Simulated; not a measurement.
C₃H₅FSe (`CC(F)C=[Se]`), relaxed with RKS PBE-D4/def2-SVP in the Gaussian-basis code of the program from a rough embedded geometry. The force threshold is 0.03 eV/Å; the program also tests the step.

Charge 0, multiplicity 1.

Start:

```xyz
10

C     0.050   -0.674   -0.854
C    -0.167   -0.322    0.545
F     0.889   -0.779    1.298
C    -0.257    1.188    0.739
Se    1.307    2.115    0.094
H     0.185   -1.808   -0.998
H    -0.764   -0.357   -1.519
H     1.044   -0.228   -1.253
H    -1.085   -0.764    0.889
H    -1.204    1.629    1.061
```

Q: How much energy does the relaxation release, and in how many steps? (Best estimate.)

A: Computed: 18.87 kcal/mol, in 9 steps.

Q: Which bonds change most? (Best estimate.)

A: the program gave: C4–Se5 from 1.929 to 1.766 Å; C1–C2 from 1.459 to 1.531 Å; C1–H8 from 1.160 to 1.107 Å; C2–H9 from 1.075 to 1.121 Å.

Q: Give the relaxed structure. (Estimate.)

A: Computed: 
```xyz
10

C    -0.058   -0.783   -0.911
C     0.009   -0.264    0.528
F     1.164   -0.725    1.126
C    -0.102    1.231    0.583
Se    1.115    2.349    1.204
H    -0.017   -1.889   -0.908
H    -0.994   -0.463   -1.408
H     0.803   -0.394   -1.488
H    -0.861   -0.675    1.102
H    -1.059    1.614    0.172
```
